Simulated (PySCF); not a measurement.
A calculated (BP86, PySCF 2.14, cc-pVDZ-X2C, scalar relativity by spin-free X2C-1e) atom or ion has these occupied shells.

| shell | electrons | orbital energy (eV) | rms radius, mean of both spins (bohr) |
| --- | --- | --- | --- |
| 1s α | 1 | -124764.5 | 0.0145 |
| 1s β | 1 | -124764.5 | 0.0145 |
| 2s α | 1 | -23612.9 | 0.0589 |
| 2s β | 1 | -23612.9 | 0.0589 |
| 2p α | 3 | -19592.1 | 0.0560 |
| 2p β | 3 | -19592.1 | 0.0560 |
| 3s α | 1 | -6029.8 | 0.150 |
| 3s β | 1 | -6029.1 | 0.150 |
| 3p α | 3 | -4915.9 | 0.156 |
| 3p β | 3 | -4915.2 | 0.156 |
| 3d α | 5 | -3915.3 | 0.144 |
| 3d β | 5 | -3914.7 | 0.144 |
| 4s α | 1 | -1568.8 | 0.323 |
| 4s β | 1 | -1568.3 | 0.323 |
| 4p α | 3 | -1202.4 | 0.349 |
| 4p β | 3 | -1202.0 | 0.349 |
| 4d α | 5 | -826.44 | 0.365 |
| 4d β | 5 | -826.00 | 0.365 |
| 4f α | 7 | -445.69 | 0.361 |
| 4f β | 7 | -445.00 | 0.361 |
| 5s α | 1 | -357.28 | 0.664 |
| 5s β | 1 | -354.99 | 0.664 |
| 5p α | 3 | -241.58 | 0.746 |
| 5p β | 3 | -238.62 | 0.746 |
| 5d α | 5 | -118.14 | 0.880 |
| 5d β | 5 | -114.48 | 0.880 |
| 6s α | 1 | -57.952 | 1.47 |
| 6s β | 1 | -54.299 | 1.47 |
| 6p α | 3 | -30.532 | 1.85 |
| 6p β | 3 | -27.690 | 1.85 |
| 5f α | 7 | -10.057 | 1.49 |
| 7s α | 1 | -9.637 | 3.94 |

(1) Name the element and its charge.

Answers

(1) Am⁺ (americium, charge +1), in [Rn] 5f7 7s1, high-spin 9S determinant.
